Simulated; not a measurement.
Exchange energies: the exact (Fock) value of the Kohn-Sham orbitals and density-functional approximations, in hartree. Species: Cs [Xe] 6s1; Ca [Ar] 4s2; Ar [Ar]. Method: non-relativistic Kohn-Sham, r2SCAN, spin-polarised, spherical densities, point nucleus; meta-GGA in the generalised Kohn-Sham scheme; computed with a radial shooting solver on a logarithmic mesh with Libxc functionals. Every spin shell is full or empty, so the densities are truly spherical. Functionals are evaluated on that one density, not self-consistently.

exact: Cs -184.064; Ca -35.2047; Ar -30.1723
LDA: Cs -175.40; Ca -32.601; Ar -27.866
PBE: Cs -183.24; Ca -35.024; Ar -29.998
PBEsol: Cs -179.98; Ca -34.049; Ar -29.145
RPBE: Cs -183.57; Ca -35.191; Ar -30.150
EV93: Cs -183.35; Ca -35.517; Ar -30.458
TPSS: Cs -183.43; Ca -35.257; Ar -30.217
MS2: Cs -182.91; Ca -35.206; Ar -30.179
Tao-Mo: Cs -182.52; Ca -35.121; Ar -30.107
TASK: Cs -179.98; Ca -34.123; Ar -29.289
MVS: Cs -184.17; Ca -35.135; Ar -30.125

Run times: 3 timed runs behind this took 0.19 to 0.38 s of wall time each, on one thread (processor not recorded).
